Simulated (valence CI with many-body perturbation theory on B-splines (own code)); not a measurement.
## E1 line list for Hs³⁺

Level of theory: configuration interaction combined with many-body perturbation theory (CI+MBPT): five valence electrons over a frozen Dirac-Fock core [Rn] 5f14, a basis of 7 s, 7 p, 8 d, 6 f, 4 g, 1 h functions for each j, with the one-electron correlation potential Σ1 (screened to all orders), the two-electron term Σ2, the three-electron term Σ3, Breit, model QED; selected single and double excitations, second order for the rest, scaled by the run's own slope (own B-spline code, finite nucleus).

No measured levels were compared; by estimate terms of the open shell hold to 2 to 4 % of their energy, and close levels can change places; different configurations can be misplaced against each other by 1,000 to 8,000 cm⁻¹. Among the levels kept, up to 2500 cm⁻¹ of a level comes from second order outside the variational space, and about a tenth of that is noise between levels of different J, which matters for small intervals.

Lines 151 to 200 of 581 in falling wavelength, among levels below 15.507 eV, chosen from the strongest by gf and those to the six lowest levels. Wavelengths and rates use the calculated energies, so an error of 2000 cm⁻¹ moves a line at 142.2 nm by 2.8 % and its rate by three times that or more. Electric multipoles are in the length gauge, E1 and E2 with the static RPA response of the core. Weak lines are less certain than strong ones. Lines between different terms over intervals too small for the method are left out, as are lines whose strength nearly cancels. Where a level lies close to another of its J and parity, the split of strength between their lines is uncertain. The highest levels of a list are the least certain.

Levels are named by their leading jj configuration (3d3/2^4 stands for four electrons in 3d with j = 3/2), which in mixed levels can hold well under half, so a name can repeat and another be missing. Letters in brackets count levels of one name in rising energy.

| λ vac (nm) | Upper | Lower | A (s⁻¹) | S (a.u.) |
| --- | --- | --- | --- | --- |
| 142.2 | (6d3/2^3 6d5/2 7p1/2) J=1/2 | (6d3/2^4 7s) J=1/2 | 1.98e+07 | 5.61e-02 |
| 141.9 | (6d3/2^2 6d5/2 7s 7p1/2) J=9/2 [c] | (6d3/2^2 6d5/2^2 7s) J=11/2 [a] | 5.04e+07 | 7.10e-01 |
| 141.7 | (6d3/2^2 6d5/2^2 7p1/2) J=9/2 [c] | (6d3/2^2 6d5/2^2 7s) J=7/2 [a] | 8.73e+07 | 1.23e+00 |
| 141.5 | (6d3/2 6d5/2^3 7p1/2) J=3/2 [b] | (6d3/2 6d5/2^3 7s) J=5/2 [a] | 7.41e+07 | 4.14e-01 |
| 141.4 | (6d3/2^3 7s 7p1/2) J=3/2 [b] | (6d3/2^3 6d5/2^2) J=5/2 [a] | 1.22e+07 | 6.84e-02 |
| 140.0 | (6d3/2^3 7s 7p1/2) J=3/2 [b] | (6d3/2^3 6d5/2 7s) J=5/2 [a] | 1.18e+08 | 6.37e-01 |
| 139.8 | (6d3/2^3 6d5/2 7p1/2) J=7/2 [b] | (6d3/2^3 6d5/2^2) J=5/2 [a] | 4.20e+07 | 4.54e-01 |
| 139.7 | (6d3/2^2 6d5/2^2 7p1/2) J=9/2 [a] | (6d3/2^3 6d5/2 7s) J=7/2 [b] | 1.67e+08 | 2.24e+00 |
| 139.5 | (6d3/2^2 6d5/2^2 7p1/2) J=7/2 [a] | (6d3/2^3 6d5/2^2) J=7/2 [a] | 3.27e+07 | 3.51e-01 |
| 139.4 | (6d3/2 6d5/2^3 7p1/2) J=9/2 [a] | (6d3/2^2 6d5/2^2 7s) J=7/2 [b] | 5.90e+07 | 7.90e-01 |
| 139.0 | (6d3/2^2 6d5/2^2 7p1/2) J=11/2 [a] | (6d3/2^3 6d5/2^2) J=9/2 | 1.36e+08 | 2.16e+00 |
| 138.6 | (6d3/2^2 6d5/2^2 7p1/2) J=7/2 [e] | (6d3/2^3 6d5/2 7s) J=5/2 [b] | 8.71e+07 | 9.16e-01 |
| 138.6 | (6d3/2^2 6d5/2 7s 7p1/2) J=3/2 [a] | (6d3/2^3 6d5/2^2) J=3/2 [a] | 5.37e+07 | 2.82e-01 |
| 138.4 | (6d3/2^2 6d5/2 7s 7p1/2) J=7/2 [a] | (6d3/2^3 6d5/2 7s) J=9/2 | 4.70e+07 | 4.92e-01 |
| 138.3 | (6d3/2^2 6d5/2 7s 7p1/2) J=7/2 [d] | (6d3/2^2 6d5/2^2 7s) J=9/2 [c] | 7.00e+07 | 7.32e-01 |
| 138.3 | (6d3/2^2 6d5/2^2 7p1/2) J=5/2 [a] | (6d3/2^3 6d5/2^2) J=3/2 [a] | 1.29e+07 | 1.01e-01 |
| 138.2 | (6d3/2^3 6d5/2 7p3/2) J=5/2 [a] | (6d3/2^2 6d5/2^2 7s) J=3/2 [a] | 6.50e+07 | 5.08e-01 |
| 138.2 | (6d3/2^2 6d5/2^2 7p1/2) J=1/2 [a] | (6d3/2^3 6d5/2 7s) J=1/2 | 2.39e+08 | 6.21e-01 |
| 137.8 | (6d3/2^3 6d5/2 7p1/2) J=3/2 [a] | (6d3/2^4 7s) J=1/2 | 3.80e+07 | 1.96e-01 |
| 137.7 | (6d3/2 6d5/2^3 7p1/2) J=7/2 [c] | (6d3/2^2 6d5/2^2 7s) J=9/2 [d] | 3.20e+07 | 3.29e-01 |
| 137.1 | (6d3/2^2 6d5/2 7s 7p1/2) J=9/2 [a] | (6d3/2^3 6d5/2^2) J=7/2 [a] | 5.36e+07 | 6.83e-01 |
| 136.9 | (6d3/2^2 6d5/2 7s 7p1/2) J=7/2 [c] | (6d3/2^3 6d5/2 7s) J=5/2 [b] | 7.77e+07 | 7.86e-01 |
| 136.4 | (6d3/2^2 6d5/2^2 7p1/2) J=1/2 [a] | (6d3/2^3 6d5/2^2) J=3/2 [a] | 1.05e+08 | 2.64e-01 |
| 136.2 | (6d3/2^2 6d5/2^2 7p1/2) J=9/2 [a] | (6d3/2^3 6d5/2^2) J=7/2 [a] | 6.31e+07 | 7.87e-01 |
| 135.7 | (6d3/2 6d5/2^3 7p1/2) J=7/2 [c] | (6d3/2^2 6d5/2^2 7s) J=5/2 [d] | 3.88e+07 | 3.83e-01 |
| 135.7 | (6d3/2^2 6d5/2 7s 7p1/2) J=7/2 [a] | (6d3/2^3 6d5/2 7s) J=7/2 [a] | 1.22e+08 | 1.21e+00 |
| 135.3 | (6d3/2^2 6d5/2^2 7p1/2) J=5/2 [b] | (6d3/2^3 6d5/2 7s) J=7/2 [a] | 7.30e+07 | 5.35e-01 |
| 134.9 | (6d3/2^2 6d5/2 7s 7p1/2) J=3/2 [a] | (6d3/2^3 6d5/2^2) J=5/2 [a] | 3.64e+07 | 1.76e-01 |
| 134.7 | (6d3/2^2 6d5/2^2 7p1/2) J=5/2 [a] | (6d3/2^3 6d5/2^2) J=5/2 [a] | 4.06e+07 | 2.94e-01 |
| 134.5 | (6d3/2^2 6d5/2^2 7p1/2) J=7/2 [f] | (6d3/2^2 6d5/2^2 7s) J=7/2 [c] | 3.32e+07 | 3.19e-01 |
| 134.4 | (6d3/2^3 6d5/2 7p3/2) J=11/2 | (6d3/2^2 6d5/2^2 7s) J=9/2 [d] | 6.56e+07 | 9.42e-01 |
| 134.3 | (6d3/2 6d5/2^2 7s 7p1/2) J=9/2 [b] | (6d3/2^2 6d5/2^2 7s) J=9/2 [c] | 5.05e+07 | 6.04e-01 |
| 134.0 | (6d3/2^2 6d5/2^2 7p1/2) J=9/2 [c] | (6d3/2^3 6d5/2^2) J=7/2 [b] | 1.09e+08 | 1.29e+00 |
| 133.6 | (6d3/2^2 6d5/2 7s 7p1/2) J=3/2 [a] | (6d3/2^3 6d5/2 7s) J=5/2 [a] | 8.50e+07 | 4.00e-01 |
| 133.3 | (6d3/2^2 6d5/2^2 7p1/2) J=5/2 [a] | (6d3/2^3 6d5/2 7s) J=5/2 [a] | 2.29e+08 | 1.61e+00 |
| 133.3 | (6d3/2^3 6d5/2 7p1/2) J=3/2 [b] | (6d3/2^4 6d5/2) J=5/2 | 1.18e+08 | 5.52e-01 |
| 133.2 | (6d3/2^2 6d5/2^2 7p1/2) J=7/2 [e] | (6d3/2^3 6d5/2^2) J=7/2 [b] | 3.49e+07 | 3.26e-01 |
| 132.6 | (6d3/2^2 6d5/2 7s 7p1/2) J=11/2 | (6d3/2^3 6d5/2^2) J=9/2 | 8.46e+07 | 1.17e+00 |
| 132.5 | (6d3/2^2 6d5/2^2 7p1/2) J=7/2 [e] | (6d3/2^2 6d5/2^2 7s) J=5/2 [b] | 7.67e+07 | 7.05e-01 |
| 132.5 | (6d3/2^2 6d5/2 7s 7p1/2) J=9/2 [b] | (6d3/2^3 6d5/2^2) J=11/2 | 4.64e+07 | 5.32e-01 |
| 132.0 | (6d3/2^2 6d5/2^2 7p1/2) J=3/2 [a] | (6d3/2^3 7s^2) J=3/2 | 7.41e+07 | 3.37e-01 |
| 131.9 | (6d3/2 6d5/2^3 7p1/2) J=9/2 [b] | (6d3/2^2 6d5/2^2 7s) J=7/2 [c] | 3.02e+07 | 3.42e-01 |
| 131.9 | (6d3/2^3 6d5/2 7p1/2) J=7/2 [a] | (6d3/2^4 6d5/2) J=5/2 | 1.59e+07 | 1.44e-01 |
| 131.8 | (6d3/2^2 6d5/2^2 7p1/2) J=7/2 [d] | (6d3/2^2 6d5/2^2 7s) J=9/2 [a] | 6.88e+07 | 6.21e-01 |
| 131.6 | (6d3/2^2 6d5/2 7s 7p1/2) J=7/2 [d] | (6d3/2^2 6d5/2^3) J=9/2 [a] | 6.48e+07 | 5.83e-01 |
| 131.4 | (6d3/2^2 6d5/2 7s 7p1/2) J=5/2 [c] | (6d3/2^2 6d5/2^3) J=7/2 [a] | 5.39e+07 | 3.62e-01 |
| 131.1 | (6d3/2^2 6d5/2 7s 7p1/2) J=7/2 [a] | (6d3/2^3 6d5/2^2) J=5/2 [a] | 3.30e+07 | 2.94e-01 |
| 131.1 | (6d3/2^2 6d5/2 7s 7p1/2) J=1/2 [c] | (6d3/2^2 6d5/2^2 7s) J=3/2 [c] | 1.91e+08 | 4.25e-01 |
| 130.4 | (6d3/2^2 6d5/2 7s 7p1/2) J=1/2 [a] | (6d3/2^3 6d5/2^2) J=3/2 [a] | 2.86e+07 | 6.26e-02 |
| 130.3 | (6d3/2^2 6d5/2^2 7p1/2) J=5/2 [c] | (6d3/2^3 7s^2) J=3/2 | 7.20e+07 | 4.72e-01 |

Run time: the calculation behind this took 15 min of wall time on one thread of Intel Xeon at 2.3 GHz. The host was shared with other jobs, which can slow a run.
